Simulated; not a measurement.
Program: an electronic-structure code.

Input:

```yaml
crystal:
  periodic: [false, false, false]
  atoms:
    - { symbol: C, position_ang: [-1.004209, 1.357108, -0.075403] }
    - { symbol: Ge, position_ang: [-0.254421, -0.391469, -0.53669] }
    - { symbol: Al, position_ang: [1.843442, -1.071078, 0.614506] }
    - { symbol: Br, position_ang: [-1.878499, -1.964538, 0.098333] }
    - { symbol: H, position_ang: [-1.169044, 1.430404, 1.008488] }
    - { symbol: H, position_ang: [-0.314532, 2.155107, -0.390325] }
    - { symbol: H, position_ang: [-1.966453, 1.489967, -0.589899] }
    - { symbol: H, position_ang: [-0.195165, -0.501647, -2.079943] }
    - { symbol: H, position_ang: [1.85659, -2.345694, 1.560238] }
    - { symbol: H, position_ang: [3.165392, -0.209261, 0.393695] }
basis:
  gaussian: { orbitals: def2-SVP }
hamiltonian:
  xc: pbe0
  dispersion: d4
neb:
  order_check: false
  images: 5
  f_tol: 0.05
  max_iterations: 8
  max_displacement: 0.5
  optimiser: fire
  final_atoms:
    - { symbol: C, position_ang: [-0.97203199, 1.510407, -0.28414355] }
    - { symbol: Ge, position_ang: [0.03100994, -0.10292883, -0.744329] }
    - { symbol: Al, position_ang: [1.5875813, -1.33277555, 0.71517253] }
    - { symbol: Br, position_ang: [-0.89370231, -1.82559825, 0.90175824] }
    - { symbol: H, position_ang: [-0.7566356, 1.81323677, 0.74944384] }
    - { symbol: H, position_ang: [-0.65849524, 2.32078597, -0.96183057] }
    - { symbol: H, position_ang: [-2.05230113, 1.35146398, -0.40719577] }
    - { symbol: H, position_ang: [-0.56846116, -0.65398695, -2.06352053] }
    - { symbol: H, position_ang: [2.32335465, -2.58508022, 0.08275087] }
    - { symbol: H, position_ang: [2.04278254, -0.54662491, 2.01489393] }
  initial_path:
    images:
      - { positions_ang: [[-1.004209, 1.357108, -0.075403], [-0.254421, -0.391469, -0.53669], [1.843442, -1.071078, 0.614506], [-1.878499, -1.964538, 0.098333], [-1.169044, 1.430404, 1.008488], [-0.314532, 2.155107, -0.390325], [-1.966453, 1.489967, -0.589899], [-0.195165, -0.501647, -2.079943], [1.85659, -2.345694, 1.560238], [3.165392, -0.209261, 0.393695]] }
      - { positions_ang: [[-0.94866254, 1.34013244, -0.0989719], [-0.31368106, -0.43288613, -0.51332869], [1.79221053, -1.04522359, 0.59818722], [-1.91651791, -1.93248793, 0.21936158], [-1.09526135, 1.46440882, 0.97692026], [-0.24359301, 2.10880801, -0.46292487], [-1.92300635, 1.51857801, -0.60367607], [-0.23037219, -0.58984691, -2.05389244], [2.01694369, -2.39080831, 1.21791985], [2.94504119, -0.0917754, 0.72340507]] }
      - { positions_ang: [[-0.89311608, 1.32315687, -0.12254081], [-0.37294111, -0.47430327, -0.48996738], [1.74097906, -1.01936917, 0.58186843], [-1.95453682, -1.90043786, 0.34039016], [-1.02147871, 1.49841363, 0.94535252], [-0.17265403, 2.06250903, -0.53552474], [-1.8795597, 1.54718901, -0.61745314], [-0.26557938, -0.67804683, -2.02784188], [2.17729738, -2.43592262, 0.87560171], [2.72469038, 0.0257102, 1.05311513]] }
      - { positions_ang: [[-0.83756962, 1.30618131, -0.14610971], [-0.43220117, -0.5157204, -0.46660607], [1.68974759, -0.99351476, 0.56554965], [-1.99255573, -1.86838779, 0.46141873], [-0.94769606, 1.53241845, 0.91378478], [-0.10171504, 2.01621004, -0.60812461], [-1.83611305, 1.57580002, -0.63123021], [-0.30078657, -0.76624674, -2.00179132], [2.33765106, -2.48103693, 0.53328356], [2.50433957, 0.1431958, 1.3828252]] }
      - { positions_ang: [[-0.88239041, 1.37425654, -0.19212099], [-0.27779746, -0.37812321, -0.55918038], [1.65569216, -1.10660169, 0.61542394], [-1.62627126, -1.85412461, 0.60819857], [-0.88400924, 1.62602456, 0.85900447], [-0.28730844, 2.11773535, -0.72602659], [-1.90817575, 1.50102134, -0.55655206], [-0.39001143, -0.72882681, -2.02236773], [2.33288559, -2.51571803, 0.383106], [2.35048723, -0.08674444, 1.59351477]] }
      - { positions_ang: [[-0.9272112, 1.44233177, -0.23813227], [-0.12339376, -0.24052602, -0.65175469], [1.62163673, -1.21968862, 0.66529824], [-1.25998679, -1.83986143, 0.75497841], [-0.82032242, 1.71963066, 0.80422416], [-0.47290184, 2.21926066, -0.84392858], [-1.98023844, 1.42624266, -0.48187392], [-0.47923629, -0.69140688, -2.04294413], [2.32812012, -2.55039912, 0.23292843], [2.19663489, -0.31668468, 1.80420435]] }
      - { positions_ang: [[-0.97203199, 1.510407, -0.28414355], [0.03100994, -0.10292883, -0.744329], [1.5875813, -1.33277555, 0.71517253], [-0.89370231, -1.82559825, 0.90175824], [-0.7566356, 1.81323677, 0.74944384], [-0.65849524, 2.32078597, -0.96183057], [-2.05230113, 1.35146398, -0.40719577], [-0.56846116, -0.65398695, -2.06352053], [2.32335465, -2.58508022, 0.08275087], [2.04278254, -0.54662491, 2.01489393]] }
  n_images: 5
```

Launched with:

```bash
$ dft run input.yaml --threads 2 --pin off --max-ram 3072MiB --backend cpu --events-out ev --progress --plain --runs-dir out
```

**Question.** What does the program answer?

**Answer.** The program refused the input.

```
Error: YAML parse error: error: line 46 column 3: unknown field `n_images`, expected one of images, spring, climbing, order_check, relax_end_points, f_tol, exx_force_gate, max_iterations, max_displacement, density_extrapolation, optimiser, initial_path, freeze_fraction, magnetization_jump, magnetization_bend, levels_near_fermi, parallel_images, constraints, final_atoms
  --> <input>:46:3
   |
44 |       - { positions_ang: [[-0.9272112, 1.44233177, -0.23813227], [-…
45 |       - { positions_ang: [[-0.97203199, 1.510407, -0.28414355], [0.…
46 |   n_images: 5
   |   ^ unknown field `n_images`, expected one of images, spring, climbing, order_check, relax_end_points, f_tol, exx_force_gate, max_iterations, max_displacement, density_extrapolation, optimiser, initial_path, freeze_fraction, magnetization_jump, magnetization_bend, levels_near_fermi, parallel_images, constraints, final_atoms
```

The PBE0-D4/def2-SVP path search behind this (10 atoms in its input) lasted 0.02 s of wall time on 2 threads of Arm Neoverse V2. The host was shared, and the program was a development build.
